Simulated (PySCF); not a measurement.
C$_{4}$H$_{4}$N (SMILES c1cc[n-]c1), charge -1, singlet, at a GFN2-xTB geometry; PBE0/6-31G, IEF-PCM(acetonitrile) (PySCF).

Input for PySCF:
```python
from pyscf import gto, scf, dft, solvent

mol = gto.Mole()
mol.atom = '''
    N     0.001351    0.001733    1.217511
    C    -0.015005    1.069239    0.393193
    C     0.015881   -1.068115    0.396201
    C    -0.011181    0.700295   -0.939771
    C     0.009098   -0.702967   -0.937796
    H    -0.029086    2.075704    0.802425
    H     0.030873   -2.073411    0.808265
    H    -0.021643    1.356719   -1.804030
    H     0.017643   -1.361849   -1.800204
'''
mol.basis = '6-31g'
mol.charge = -1
mol.spin = 0
mol.verbose = 4
mol.build()

mf = dft.RKS(mol)
mf.xc = 'pbe0'
mf = mf.PCM()
mf.with_solvent.method = 'IEF-PCM'
mf.with_solvent.eps = 35.688
mf.kernel()
mf.analyze()
```

### Question
Predict the main parts of the log of this PySCF run.

### Answer

```
PySCF version 2.14.0

[INPUT] verbose = 4
[INPUT] num. atoms = 9
[INPUT] num. electrons = 36
[INPUT] charge = -1
[INPUT] spin (= nelec alpha-beta = 2S) = 0
[INPUT] symmetry False subgroup None
[INPUT] Mole.unit = angstrom
[INPUT] Symbol           X                Y                Z      unit          X                Y                Z       unit  Magmom
[INPUT]  1 N      0.001351000000   0.001733000000   1.217511000000 AA    0.002553019994   0.003274895374   2.300762343645 Bohr   0.0
[INPUT]  2 C     -0.015005000000   1.069239000000   0.393193000000 AA   -0.028355340499   2.020568871704   0.743027084096 Bohr   0.0
[INPUT]  3 C      0.015881000000  -1.068115000000   0.396201000000 AA    0.030010740584  -2.018444819540   0.748711380279 Bohr   0.0
[INPUT]  4 C     -0.011181000000   0.700295000000  -0.939771000000 AA   -0.021129027799   1.323365756402  -1.775909809809 Bohr   0.0
[INPUT]  5 C      0.009098000000  -0.702967000000  -0.937796000000 AA    0.017192728281  -1.328415104607  -1.772177600713 Bohr   0.0
[INPUT]  6 H     -0.029086000000   2.075704000000   0.802425000000 AA   -0.054964574059   3.922512075664   1.516363485504 Bohr   0.0
[INPUT]  7 H      0.030873000000  -2.073411000000   0.808265000000 AA    0.058341514644  -3.918178933661   1.527399486072 Bohr   0.0
[INPUT]  8 H     -0.021643000000   1.356719000000  -1.804030000000 AA   -0.040899342514   2.563827337994  -3.409122620499 Bohr   0.0
[INPUT]  9 H      0.017643000000  -1.361849000000  -1.800204000000 AA    0.033340438016  -2.573521633013  -3.401892528347 Bohr   0.0

nuclear repulsion = 152.622198273376
number of shells = 33
number of NR pGTOs = 126
number of NR cGTOs = 53
basis = 6-31g
ecp = {}

******** <class 'pyscf.solvent._attach_solvent.PCMRKS'> ********
method = PCMRKS
initial guess = minao
damping factor = 0
level_shift factor = 0
DIIS = <class 'pyscf.scf.diis.CDIIS'>
diis_start_cycle = 1
diis_space = 8
diis_damp = 0
SCF conv_tol = 1e-09
SCF conv_tol_grad = None
SCF max_cycles = 50
direct_scf = True
direct_scf_tol = 1e-13
XC library pyscf.dft.libxc version 7.1.2
    S. Lehtola, C. Steigemann, M. J. T. Oliveira, and M. A. L. Marques,  SoftwareX 7, 1–5 (2018)
XC functionals = pbe0
    C. Adamo and V. Barone,  J. Chem. Phys. 110, 6158 (1999)
    M. Ernzerhof and G. E. Scuseria,  J. Chem. Phys. 110, 5029 (1999)
radial grids:
    Treutler-Ahlrichs [JCP 102, 346 (1995); DOI:10.1063/1.469408] (M4) radial grids

becke partition: Becke, JCP 88, 2547 (1988); DOI:10.1063/1.454033
pruning grids: <function nwchem_prune>
grids dens level: 3
symmetrized grids: False
atomic radii adjust function: <function treutler_atomic_radii_adjust>
small_rho_cutoff = 0
******** <class 'pyscf.solvent.pcm.PCM'> (In testing) ********

WARN: PCM is an experimental feature. It is still in testing.
Features and APIs may be changed in the future.

lebedev_order = 29 (302 grids per sphere)
eps = 35.688
frozen = False
Set gradient conv threshold to 3.16228e-05
Initial guess from minao.
tot grids = 109608
PCM E_diel = -0.000188100441447415
Solvent Energy = -0.000188100441447415
init E= -210.147409151568
  HOMO = -0.240009022195255  LUMO = -0.000403716144649291  gap/eV = 6.51999
PCM E_diel = -0.114322356817721
Solvent Energy = -0.114322356817721
cycle= 1 E= -209.290956066637  delta_E= 0.856  |g|= 0.461  |ddm|= 3.15
  HOMO = -0.106053987800206  LUMO = 0.194733544502823  gap/eV = 8.18485
PCM E_diel = -0.0951731549959685
Solvent Energy = -0.0951731549959685
cycle= 2 E= -209.2992383305  delta_E= -0.00828  |g|= 0.461  |ddm|= 1.22
  HOMO = -0.163363906327024  LUMO = 0.131358444871098  gap/eV = 8.01980
PCM E_diel = -0.103931703515342
Solvent Energy = -0.103931703515342
cycle= 3 E= -209.354012575062  delta_E= -0.0548  |g|= 0.0632  |ddm|= 0.576
  HOMO = -0.170463631066485  LUMO = 0.130129244487  gap/eV = 8.17955
PCM E_diel = -0.103178166258472
Solvent Energy = -0.103178166258472
cycle= 4 E= -209.354737844901  delta_E= -0.000725  |g|= 0.0293  |ddm|= 0.0772
  HOMO = -0.169353822573895  LUMO = 0.129213108443984  gap/eV = 8.12442
PCM E_diel = -0.103505296767836
Solvent Energy = -0.103505296767836
cycle= 5 E= -209.354926312204  delta_E= -0.000188  |g|= 0.00601  |ddm|= 0.0336
  HOMO = -0.169018298099679  LUMO = 0.129669820938503  gap/eV = 8.12772
PCM E_diel = -0.103405719089314
Solvent Energy = -0.103405719089314
cycle= 6 E= -209.354935736166  delta_E= -9.42e-06  |g|= 0.00119  |ddm|= 0.00764
  HOMO = -0.169081614866996  LUMO = 0.129590193857463  gap/eV = 8.12727
PCM E_diel = -0.103428543434913
Solvent Energy = -0.103428543434913
cycle= 7 E= -209.354936141741  delta_E= -4.06e-07  |g|= 7.54e-05  |ddm|= 0.00171
  HOMO = -0.169074148499184  LUMO = 0.129593844856214  gap/eV = 8.12717
PCM E_diel = -0.103428449479843
Solvent Energy = -0.103428449479843
cycle= 8 E= -209.354936143731  delta_E= -1.99e-09  |g|= 1.3e-05  |ddm|= 0.000151
  HOMO = -0.169073021617671  LUMO = 0.129594068628402  gap/eV = 8.12715
PCM E_diel = -0.10342860884379
Solvent Energy = -0.10342860884379
cycle= 9 E= -209.354936143779  delta_E= -4.81e-11  |g|= 9.13e-07  |ddm|= 2.09e-05
  HOMO = -0.169073092053368  LUMO = 0.129593967756725  gap/eV = 8.12714
PCM E_diel = -0.103428600151505
Solvent Energy = -0.103428600151505
Extra cycle  E= -209.354936143778  delta_E= 6.82e-13  |g|= 9.14e-07  |ddm|= 2.42e-06
converged SCF energy = -209.354936143778
**** SCF Summaries ****
Total Energy =                        -209.354936143778076
Nuclear Repulsion Energy =             152.622198273375915
One-electron Energy =                 -592.558261597877618
Two-electron Energy =                  230.684555780875115
Two-electron Coulomb Energy =          260.859480046845704
DFT Exchange-Correlation Energy =      -30.174924265970596
HOMO-LUMO gap [eV] =                     8.127144655950884
**** MO energy ****
MO #1   energy= -14.3156774915012  occ= 2
MO #2   energy= -10.1801525427477  occ= 2
MO #3   energy= -10.1801197991307  occ= 2
MO #4   energy= -10.1635051030325  occ= 2
MO #5   energy= -10.1630329407905  occ= 2
MO #6   energy= -0.927890201131599 occ= 2
MO #7   energy= -0.720655412037139 occ= 2
MO #8   energy= -0.675709900363443 occ= 2
MO #9   energy= -0.521718685067088 occ= 2
MO #10  energy= -0.507813764029897 occ= 2
MO #11  energy= -0.474245520655019 occ= 2
MO #12  energy= -0.358599681989304 occ= 2
MO #13  energy= -0.354705020799589 occ= 2
MO #14  energy= -0.347568457156826 occ= 2
MO #15  energy= -0.340110305046019 occ= 2
MO #16  energy= -0.219045029725838 occ= 2
MO #17  energy= -0.190361989128495 occ= 2
MO #18  energy= -0.169073092053368 occ= 2
MO #19  energy= 0.129593967756725  occ= 0
MO #20  energy= 0.137283970832886  occ= 0
MO #21  energy= 0.166477948143424  occ= 0
MO #22  energy= 0.210573715995974  occ= 0
MO #23  energy= 0.213215216644413  occ= 0
MO #24  energy= 0.215379697520539  occ= 0
MO #25  energy= 0.298532458173101  occ= 0
MO #26  energy= 0.31023681463103   occ= 0
 ** Mulliken pop on meta-lowdin orthogonal AOs  **
 ** Mulliken pop  **
 ** Mulliken atomic charges  **
charge of    0N =     -0.42906
charge of    1C =     -0.18184
charge of    2C =     -0.18184
charge of    3C =     -0.27658
charge of    4C =     -0.27658
charge of    5H =      0.08269
charge of    6H =      0.08269
charge of    7H =      0.09026
charge of    8H =      0.09026

WARN: System has nonzero charge -1; the dipole moment is origin-dependent.
Location of origin: [0. 0. 0.]

Dipole moment(X, Y, Z, Debye): -0.00318, -0.00406, -2.86447
```
